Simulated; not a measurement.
Input file:

```yaml
crystal:
  periodic: [false, false, false]
  atoms:
    - { symbol: B, position_ang: [0.0, 0.0, 0.0] }
    - { symbol: H, position_ang: [0.0, 0.0, 1.54] }
    - { symbol: "N", position_ang: [1.3423, 0.0, -0.775] }
    - { symbol: H, position_ang: [1.8089, -0.9179, -1.0268] }
    - { symbol: H, position_ang: [1.7937, 0.9179, -1.0532] }
    - { symbol: C, position_ang: [-1.3856, 0.0, -0.8] }
    - { symbol: H, position_ang: [-1.9458, -0.9305, -0.5708] }
    - { symbol: H, position_ang: [-1.9898, 0.8797, -0.4946] }
    - { symbol: H, position_ang: [-1.1839, 0.0508, -1.8903] }
    - { symbol: F, position_ang: [0.0726, 1.5356, 0.5108] }
    - { symbol: H, position_ang: [0.041, 0.8666, 1.4996] }
basis:
  gaussian: { orbitals: "6-31G*" }
hamiltonian:
  xc: blyp
  dispersion: d4
relax:
  f_tol: 0.15
  max_steps: 25
  restrain:
    - { distance: [0, 9], at: 2.52, k: 30.0 }
    - { distance: [10, 1], at: 1.86, k: 30.0 }
    - { distance: [0, 1], at: 1.19, k: 30.0 }
    - { distance: [10, 9], at: 0.92, k: 30.0 }
```

Command:

```bash
$ dft run input.yaml --threads 1 --pin off --max-ram 2048MiB --backend cpu --events-out ev --progress --plain --runs-dir out
```

Hardware: 1 thread of Arm Neoverse V2, with other jobs on the host.

Question: Roughly how long does this run take, and how much memory?

Answer: 39 s, with a peak of 0.15 GiB, for 15 ionic steps.
